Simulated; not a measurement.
The aim was a calculation of Ru (SMILES [Ru]), quintet (core potentials on Ru) with HF/def2-SVP run with an electronic-structure code.

Input for the program:
Input:
```yaml
crystal:
  periodic: [false, false, false]
  atoms:
    - {symbol: Ru, position_ang: [0.00000000, 0.00000000, 0.00000000]}
basis:
  gaussian:
    orbitals: def2-SVP
hamiltonian:
  xc: hf
magnetization: {spin_polarized: true, initial_magnetization: 6}
```

What the program printed (banner, timings and long lists left out):

```
Functional definition: HF
223 factors; integrals over basis functions are off by at most 2.4e-4 eV
mean field evaluation 1: about -2553.7668 eV, gradient 1.5e1 eV
mean field evaluation 2: about -2553.8312 eV, gradient 1.5e1 eV
mean field evaluation 4: about -2555.8993 eV, gradient 1.4e0 eV
mean field evaluation 8: about -2555.6948 eV, gradient 2.3e0 eV
mean field evaluation 16: about -2558.7345 eV, gradient 4.7e-1 eV
mean field evaluation 32: about -2558.6835 eV, gradient 4.1e-1 eV
mean field evaluation 64: about -2558.4047 eV, gradient 2.1e0 eV
mean field evaluation 96: about -2558.4919 eV, gradient 1.3e0 eV
mean field evaluation 128: about -2558.5295 eV, gradient 6.5e-1 eV
mean field evaluation 160: about -2558.8124 eV, gradient 2.0e-1 eV
mean field evaluation 192: about -2558.6050 eV, gradient 4.5e-1 eV
mean field evaluation 224: about -2558.4906 eV, gradient 3.7e-1 eV
mean field evaluation 256: about -2555.9887 eV, gradient 1.3e0 eV
mean field evaluation 288: about -2555.7177 eV, gradient 4.7e-2 eV
mean field -2558.81300082 eV, -94.0346433546 hartree, gradient 1.1e-5 eV, S^2 12.002037; 9 other end points of the search recorded, 0 dependent functions left out
reference -2558.81300082 eV, -94.0346433546 hartree; 11, 5 occupied and 20, 26 virtual orbitals, 223 factors
Total energy: -2558.81300082 eV, -94.0346433546 hartree
```

### Question
Why isn't this the intended calculation, and what should change?

### Answer
6 unpaired electrons were typed, another state of the same parity. The run ends without an error, but with the wrong result: -94.03464 Eh against -94.09867 Eh for the correct input (40.18 kcal/mol). Signs: <S^2> 12.00 in place of 6.00. Mend: 4.
```diff
   xc: hf
-magnetization: {spin_polarized: true, initial_magnetization: 6}
+magnetization: {spin_polarized: true, initial_magnetization: 4}
```
